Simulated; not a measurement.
Wavefunction ladder for `C[Si](C)(N)Cl`

```xyz
13

C    -0.763    0.243    1.522
Si    0.061    0.347   -0.138
C    -0.486   -0.950   -1.349
N     1.754    0.227    0.075
Cl   -0.516    2.183   -0.957
H    -0.556   -0.721    1.993
H    -1.844    0.360    1.423
H    -0.404    1.035    2.185
H    -0.273   -1.949   -0.962
H     0.030   -0.832   -2.305
H    -1.558   -0.870   -1.539
H     2.350    0.148   -0.734
H     2.203    0.779    0.788
```

Total charge 0; spin multiplicity 1. All single points use the PBE0-D4/def2-TZVP geometry. It is one conformer, not always the lowest. Frozen core, restricted reference, the Gaussian-basis code of the program. CBS rows extrapolate triple and quadruple zeta; past MP2 they add the triple-zeta difference.

```tsv
basis	HF (Eh)	MP2 corr.
def2-SVP	-883.05720	-0.69021
def2-TZVPP	-883.47953	-0.88371
def2-QZVPP	-883.50813	-0.95125
```

Estimate the CCSD correlation energy and the (T) correction in each basis where they were run (hartree).


| basis | CCSD corr. | (T) |
| --- | --- | --- |
| def2-SVP | -0.75161 | -0.01932 |
| def2-TZVPP | -0.94069 | -0.03705 |
| CBS(def2) | -1.05827 | as TZ |

Wall-clock times of runs on this molecule (13 atoms): PBE0-D4/def2-SVP single point, 1.4 s; PBE0-D4/def2-QZVPP single point, 17 s; PBE0-D4/def2-TZVP relaxation, 30 s; PBE0-D4/def2-TZVP vibrational analysis, 4.1 min. They ran on 4 threads of Arm Neoverse V1. The hosts were shared with other jobs. The program was a development build.
